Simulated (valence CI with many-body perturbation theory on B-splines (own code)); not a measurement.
E1 transitions of Fr LV

Method: valence CI with perturbative core correlation (CI+MBPT): five valence electrons over a frozen Dirac-Fock core [Ar] 3d10, radial functions for each j: 11 s, 11 p, 10 d, 8 f, 5 g, 2 h, with the one-electron correlation potential Σ1 (screened to all orders), the two-electron term Σ2, the three-electron term Σ3, Breit, model QED; selected single and double excitations, second order for the rest, scaled by the run's own slope (own B-spline code, finite nucleus).

The last digits are not significant, and no measured levels were compared; by estimate large intervals hold to a few tenths of a per cent, small ones and those within an open d or f shell to about a per cent. Among the levels kept, up to 2100 cm⁻¹ of a level comes from second order outside the variational space, and about a tenth of that is noise between levels of different J, which matters for small intervals.

Lines 151 to 200 of 585 in falling wavelength, among levels below 895.81 eV, chosen from the strongest by gf and those to the six lowest levels. Wavelengths and rates use the calculated energies. Electric multipoles are in the length gauge with retardation, E1 and E2 with the static RPA response of the core. Weak lines are less certain than strong ones. Lines between different terms over intervals too small for the method are left out, as are lines whose strength nearly cancels. Where a level lies close to another of its J and parity, the split of strength between their lines is uncertain. The highest levels of a list are the least certain.

Levels are named by their leading jj configuration (3d3/2^4 stands for four electrons in 3d with j = 3/2), which in mixed levels can hold well under half, so a name can repeat and another be missing. Letters in brackets count levels of one name in rising energy.

| λ vac (Å) | Upper | Lower | A (s⁻¹) | S (a.u.) |
| --- | --- | --- | --- | --- |
| 50.30 | (4s^2 4p1/2 4p3/2 4f7/2) J=11/2 | (4s^2 4p1/2 4p3/2 4d5/2) J=9/2 | 3.48e+11 | 2.62e-01 |
| 50.14 | (4s^2 4p3/2^2 4d5/2) J=1/2 | (4s^2 4p3/2^3) J=3/2 | 2.03e+11 | 2.52e-02 |
| 50.11 | (4s 4p1/2^2 4p3/2 4f5/2) J=7/2 [b] | (4s 4p1/2^2 4p3/2 4d5/2) J=5/2 [a] | 4.38e+10 | 2.17e-02 |
| 49.98 | (4s 4p1/2^2 4d5/2^2) J=3/2 | (4s 4p1/2^2 4p3/2 4d5/2) J=5/2 [b] | 1.23e+11 | 3.04e-02 |
| 49.94 | (4s 4p1/2^2 4p3/2 4f7/2) J=11/2 | (4s 4p1/2^2 4p3/2 4d5/2) J=9/2 | 3.39e+11 | 2.50e-01 |
| 49.86 | (4s^2 4p1/2 4p3/2 4d5/2) J=3/2 [a] | (4s^2 4p1/2 4p3/2^2) J=5/2 | 3.70e+10 | 9.06e-03 |
| 49.79 | (4s 4p1/2 4p3/2^2 4d5/2) J=3/2 [a] | (4s 4p1/2 4p3/2^3) J=5/2 | 1.42e+11 | 3.45e-02 |
| 49.78 | (4s^2 4p1/2 4p3/2 4f7/2) J=9/2 [a] | (4s^2 4p1/2 4p3/2 4d5/2) J=7/2 [a] | 3.81e+11 | 2.32e-01 |
| 49.76 | (4s^2 4p1/2 4d3/2 4d5/2) J=7/2 [a] | (4s^2 4p1/2 4p3/2 4d3/2) J=7/2 | 1.12e+11 | 5.43e-02 |
| 49.68 | (4s 4p1/2^2 4d3/2 4d5/2) J=7/2 [a] | (4s 4p1/2^2 4p3/2 4d3/2) J=7/2 | 5.56e+10 | 2.69e-02 |
| 49.67 | (4s 4p1/2 4p3/2^2 4d5/2) J=1/2 [a] | (4s 4p1/2 4p3/2^3) J=3/2 [a] | 2.02e+11 | 2.45e-02 |
| 49.66 | (4s^2 4p1/2 4d5/2^2) J=3/2 | (4s^2 4p1/2 4p3/2 4d5/2) J=1/2 | 4.86e+11 | 1.17e-01 |
| 49.59 | (4s 4p1/2^2 4p3/2 4f7/2) J=9/2 [b] | (4s 4p1/2^2 4p3/2 4d5/2) J=7/2 [a] | 2.85e+11 | 1.72e-01 |
| 49.58 | (4s^2 4p1/2 4p3/2 4f7/2) J=5/2 [b] | (4s^2 4p1/2 4p3/2 4d5/2) J=5/2 [a] | 3.00e+11 | 1.08e-01 |
| 49.54 | (4s 4p1/2^2 4d5/2^2) J=9/2 | (4s 4p1/2^2 4p3/2 4d5/2) J=7/2 [b] | 4.44e+11 | 2.66e-01 |
| 49.52 | (4s 4p1/2^2 4d5/2^2) J=7/2 | (4s 4p1/2^2 4p3/2 4d5/2) J=5/2 [b] | 1.00e+12 | 4.81e-01 |
| 49.38 | (4s 4p1/2^2 4d5/2^2) J=3/2 | (4s 4p1/2^2 4p3/2 4d5/2) J=3/2 [b] | 2.42e+11 | 5.75e-02 |
| 49.37 | (4s 4p1/2 4p3/2^2 4d5/2) J=7/2 [b] | (4s 4p1/2 4p3/2^3) J=5/2 | 4.86e+10 | 2.31e-02 |
| 49.36 | (4s^2 4p1/2 4p3/2 4d5/2) J=5/2 [a] | (4s^2 4p1/2 4p3/2^2) J=5/2 | 2.28e+11 | 8.12e-02 |
| 49.35 | (4s 4p1/2^2 4p3/2 4f7/2) J=9/2 [a] | (4s 4p1/2^2 4p3/2 4d5/2) J=9/2 | 1.63e+11 | 9.67e-02 |
| 49.35 | (4s 4p1/2^2 4p3/2 4f7/2) J=5/2 [b] | (4s 4p1/2^2 4p3/2 4d5/2) J=3/2 [a] | 1.33e+11 | 4.73e-02 |
| 49.32 | (4s^2 4p1/2 4d5/2^2) J=5/2 | (4s^2 4p1/2 4p3/2 4d5/2) J=3/2 [b] | 4.78e+11 | 1.70e-01 |
| 49.29 | (4s 4p1/2^2 4d3/2 4d5/2) J=1/2 | (4s 4p1/2^2 4p3/2 4d3/2) J=1/2 [b] | 3.55e+11 | 4.20e-02 |
| 49.29 | (4s^2 4p1/2 4d5/2^2) J=3/2 | (4s^2 4p1/2 4p3/2 4d5/2) J=3/2 [b] | 9.44e+10 | 2.23e-02 |
| 49.09 | (4s 4p1/2^2 4d3/2 4d5/2) J=5/2 [b] | (4s 4p1/2^2 4p3/2 4d3/2) J=3/2 [b] | 1.74e+11 | 6.09e-02 |
| 49.04 | (4s^2 4p1/2 4d3/2 4d5/2) J=7/2 [b] | (4s^2 4p1/2 4p3/2 4d3/2) J=5/2 [b] | 6.81e+10 | 3.17e-02 |
| 49.02 | (4s^2 4p1/2 4d3/2 4d5/2) J=9/2 | (4s^2 4p1/2 4p3/2 4d3/2) J=7/2 | 1.71e+11 | 9.96e-02 |
| 49.00 | (4s^2 4p1/2 4p3/2 4f7/2) J=3/2 | (4s^2 4p1/2 4p3/2 4d5/2) J=3/2 [a] | 3.33e+11 | 7.73e-02 |
| 48.99 | (4s^2 4p1/2 4p3/2 4f5/2) J=5/2 [b] | (4s^2 4p1/2 4p3/2 4d3/2) J=3/2 [b] | 1.24e+11 | 4.32e-02 |
| 48.94 | (4s^2 4p1/2 4p3/2 4f5/2) J=5/2 [a] | (4s^2 4p1/2 4p3/2 4d3/2) J=5/2 [b] | 7.10e+10 | 2.46e-02 |
| 48.86 | (4s 4p1/2^2 4d3/2 4d5/2) J=3/2 [b] | (4s 4p1/2^2 4p3/2 4d3/2) J=3/2 [b] | 2.13e+11 | 4.91e-02 |
| 48.82 | (4s^2 4p1/2 4p3/2 4f7/2) J=9/2 [b] | (4s^2 4p1/2 4p3/2 4d5/2) J=7/2 [a] | 5.44e+10 | 3.13e-02 |
| 48.81 | (4s^2 4p1/2 4p3/2 4f5/2) J=7/2 [b] | (4s^2 4p1/2 4p3/2 4d5/2) J=7/2 [a] | 1.09e+11 | 4.99e-02 |
| 48.76 | (4s^2 4p1/2 4d5/2^2) J=9/2 | (4s^2 4p1/2 4p3/2 4d5/2) J=7/2 [b] | 1.06e+12 | 6.06e-01 |
| 48.74 | (4s 4p1/2^2 4d5/2^2) J=3/2 | (4s 4p1/2^2 4p3/2 4d5/2) J=1/2 | 4.07e+11 | 9.31e-02 |
| 48.70 | (4s^2 4p1/2 4d5/2^2) J=7/2 | (4s^2 4p1/2 4p3/2 4d5/2) J=7/2 [b] | 6.93e+10 | 3.16e-02 |
| 48.69 | (4s^2 4p1/2 4d5/2^2) J=5/2 | (4s^2 4p1/2 4p3/2 4d5/2) J=7/2 [b] | 1.49e+11 | 5.08e-02 |
| 48.60 | (4s 4p1/2^2 4p3/2 4f7/2) J=7/2 [b] | (4s 4p1/2^2 4p3/2 4d5/2) J=5/2 [a] | 6.58e+10 | 2.98e-02 |
| 48.55 | (4s 4p1/2^2 4d5/2^2) J=1/2 | (4s 4p1/2^2 4p3/2 4d5/2) J=3/2 [b] | 5.99e+11 | 6.77e-02 |
| 48.55 | (4s 4p1/2^2 4d3/2 4d5/2) J=9/2 | (4s 4p1/2^2 4p3/2 4d3/2) J=7/2 | 1.34e+11 | 7.59e-02 |
| 48.54 | (4s^2 4p1/2 4p3/2 4d5/2) J=3/2 [a] | (4s^2 4p1/2 4p3/2^2) J=3/2 | 3.12e+11 | 7.04e-02 |
| 48.54 | (4s^2 4p1/2 4p3/2 4f5/2) J=5/2 [b] | (4s^2 4p1/2 4p3/2 4d3/2) J=5/2 [b] | 4.94e+10 | 1.67e-02 |
| 48.47 | (4s^2 4p1/2 4d5/2^2) J=7/2 | (4s^2 4p1/2 4p3/2 4d5/2) J=5/2 [b] | 1.21e+12 | 5.46e-01 |
| 48.46 | (4s 4p1/2 4p3/2^2 4d5/2) J=5/2 [a] | (4s 4p1/2 4p3/2^3) J=3/2 [a] | 4.79e+10 | 1.61e-02 |
| 48.43 | (4s^2 4p1/2 4d5/2^2) J=3/2 | (4s^2 4p1/2 4p3/2 4d5/2) J=5/2 [b] | 9.73e+10 | 2.18e-02 |
| 48.42 | (4s 4p1/2^2 4p3/2 4d5/2) J=5/2 [a] | (4s 4p1/2^2 4p3/2^2) J=5/2 | 3.52e+11 | 1.18e-01 |
| 48.39 | (4s^2 4p1/2 4d3/2 4d5/2) J=7/2 [a] | (4s^2 4p1/2 4p3/2 4d3/2) J=5/2 [a] | 2.15e+11 | 9.63e-02 |
| 48.37 | (4s 4p1/2^2 4d3/2 4d5/2) J=7/2 [a] | (4s 4p1/2^2 4p3/2 4d3/2) J=5/2 [a] | 2.28e+11 | 1.02e-01 |
| 48.16 | (4s^2 4p1/2 4d3/2 4d5/2) J=5/2 | (4s^2 4p1/2 4p3/2 4d3/2) J=3/2 [a] | 1.79e+11 | 5.93e-02 |
| 48.13 | (4s^2 4p1/2 4d5/2^2) J=1/2 | (4s^2 4p1/2 4p3/2 4d5/2) J=1/2 | 3.04e+11 | 3.34e-02 |

Timing: the calculation behind this took 3.7 min of wall time on one thread of Intel Xeon 6975P-C (Granite Rapids). The host was shared, so the time is rough.
